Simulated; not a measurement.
Input (B3LYP-D3(BJ)/def2-TZVP):

Input:
```yaml
crystal:
  periodic: [false, false, false]
  atoms:
    - {symbol: S, position_ang: [0.00489300, -0.00611837, -0.12644357]}
    - {symbol: S, position_ang: [-0.00893787, 0.01143792, 1.78232445]}
    - {symbol: O, position_ang: [1.19250521, 0.33424094, -0.84071644]}
    - {symbol: O, position_ang: [-1.17250975, -0.35884071, -0.85128913]}
basis:
  gaussian:
    orbitals: def2-TZVP
hamiltonian:
  xc: b3lyp
  dispersion: d3bj
relax: {f_tol: 0.002, max_steps: 150}
```

Output:

```
Functional definition: B3LYP
integrals: 0.05 GiB planned
844 factors; their error is unknown
mean field: 0.48 GiB planned
mean field evaluation 1: about -25758.5337 eV, gradient 7.3e1 eV
mean field evaluation 2: about -25723.5157 eV, gradient 1.6e2 eV
mean field evaluation 4: about -25766.2154 eV, gradient 1.5e1 eV
mean field evaluation 8: about -25766.8165 eV, gradient 1.6e-1 eV
mean field evaluation 16: about -25766.8165 eV, gradient 5.6e-5 eV
mean field -25766.81651343 eV, -946.9130414929 hartree, gradient 5.6e-5 eV, S^2 0.000000; 0 other end points of the search recorded, 0 dependent functions left out
the calculation of the forces begins
reference -25766.81671194 eV, -946.9130487881 hartree; 24, 24 occupied and 112, 112 virtual orbitals, 844 factors
relax step   1: F+E_penalty+E_count = -25767.00394212 eV  Δ(F+E_penalty+E_count) = +0.000e0 eV  max|allowed force component| = 1.118e0 eV/Å  Δτ_max = 0.0000 Å  (27 SCF iters, accepted)
these checks for a lower state are left out or cut short: starts, cluster_reference, orbital_swaps, neighbouring_geometries, increment
integrals: 0.05 GiB planned
844 factors; their error is unknown
mean field: 0.48 GiB planned
mean field -25766.82785735 eV, -946.9134583742 hartree, gradient 1.7e-5 eV, S^2 0.000000; 0 other end points of the search recorded, 0 dependent functions left out
the calculation of the forces begins
reference -25766.82805582 eV, -946.9134656679 hartree; 24, 24 occupied and 112, 112 virtual orbitals, 844 factors
relax step   2: F+E_penalty+E_count = -25767.01573116 eV  Δ(F+E_penalty+E_count) = -1.179e-2 eV  max|allowed force component| = 4.005e-1 eV/Å  Δτ_max = 0.0171 Å  (32 SCF iters, accepted)
these checks for a lower state are left out or cut short: starts, cluster_reference, orbital_swaps, neighbouring_geometries, increment
integrals: 0.05 GiB planned
844 factors; their error is unknown
mean field: 0.48 GiB planned
mean field -25766.82427467 eV, -946.9133267135 hartree, gradient 1.5e-5 eV, S^2 0.000000; 0 other end points of the search recorded, 0 dependent functions left out
the calculation of the forces begins
reference -25766.82447323 eV, -946.9133340101 hartree; 24, 24 occupied and 112, 112 virtual orbitals, 844 factors
relax step   3: F+E_penalty+E_count = -25767.01218882 eV  Δ(F+E_penalty+E_count) = +3.542e-3 eV  max|allowed force component| = 3.285e-1 eV/Å  Δτ_max = 0.0237 Å  (32 SCF iters, rejected (line search))
these checks for a lower state are left out or cut short: starts, cluster_reference, orbital_swaps, neighbouring_geometries, increment
integrals: 0.05 GiB planned
844 factors; their error is unknown
mean field: 0.48 GiB planned
mean field evaluation 32: about -25766.7800 eV, gradient 2.4e-3 eV
mean field -25766.82933309 eV, -946.9135126067 hartree, gradient 1.8e-5 eV, S^2 0.000000; 0 other end points of the search recorded, 0 dependent functions left out
the calculation of the forces begins
reference -25766.82953175 eV, -946.9135199073 hartree; 24, 24 occupied and 112, 112 virtual orbitals, 844 factors
relax step   4: F+E_penalty+E_count = -25767.01713820 eV  Δ(F+E_penalty+E_count) = -1.407e-3 eV  max|allowed force component| = 4.476e-2 eV/Å  Δτ_max = 0.0052 Å  (31 SCF iters, accepted)
these checks for a lower state are left out or cut short: starts, cluster_reference, orbital_swaps, neighbouring_geometries, increment
integrals: 0.05 GiB planned
844 factors; their error is unknown
mean field: 0.48 GiB planned
mean field -25766.82939698 eV, -946.9135149547 hartree, gradient 1.7e-5 eV, S^2 0.000000; 0 other end points of the search recorded, 0 dependent functions left out
the calculation of the forces begins
reference -25766.82959562 eV, -946.9135222545 hartree; 24, 24 occupied and 112, 112 virtual orbitals, 844 factors
relax step   5: F+E_penalty+E_count = -25767.01722581 eV  Δ(F+E_penalty+E_count) = -8.761e-5 eV  max|allowed force component| = 2.511e-3 eV/Å  Δτ_max = 0.0021 Å  (33 SCF iters, accepted)
these checks for a lower state are left out or cut short: starts, cluster_reference, orbital_swaps, neighbouring_geometries, increment
integrals: 0.05 GiB planned
844 factors; their error is unknown
mean field: 0.48 GiB planned
mean field -25766.82940023 eV, -946.9135150743 hartree, gradient 2.8e-5 eV, S^2 0.000000; 0 other end points of the search recorded, 0 dependent functions left out
the calculation of the forces begins
reference -25766.82959887 eV, -946.9135223742 hartree; 24, 24 occupied and 112, 112 virtual orbitals, 844 factors
relax step   6: F+E_penalty+E_count = -25767.01722659 eV  Δ(F+E_penalty+E_count) = -7.853e-7 eV  max|allowed force component| = 4.307e-5 eV/Å  Δτ_max = 0.0002 Å  (20 SCF iters, accepted)
integrals: 0.05 GiB planned
844 factors; their error is unknown
mean field: 0.48 GiB planned
mean field evaluation 64: about -25766.8294 eV, gradient 1.9e-4 eV
mean field -25766.82940023 eV, -946.9135150743 hartree, gradient 2.8e-5 eV, S^2 0.000000; 1 other end points of the search recorded, 0 dependent functions left out
the calculation of the forces begins
reference -25766.82959887 eV, -946.9135223741 hartree; 24, 24 occupied and 112, 112 virtual orbitals, 844 factors
Total energy: -25767.01742523 eV, -946.9204248656 hartree
Atom 0 at     0.004767    -0.005820    -0.116597 Å, force     0.000006     0.000015     0.000011 eV/Å
Atom 1 at    -0.008861     0.011654     1.764608 Å, force    -0.000006    -0.000005     0.000043 eV/Å
Atom 2 at     1.197648     0.335484    -0.836696 Å, force    -0.000012    -0.000009    -0.000032 eV/Å
Atom 3 at    -1.177603    -0.360598    -0.847440 Å, force     0.000012    -0.000001    -0.000022 eV/Å
Dipole moment:    -0.002113     0.002708     0.291594 e Å
```
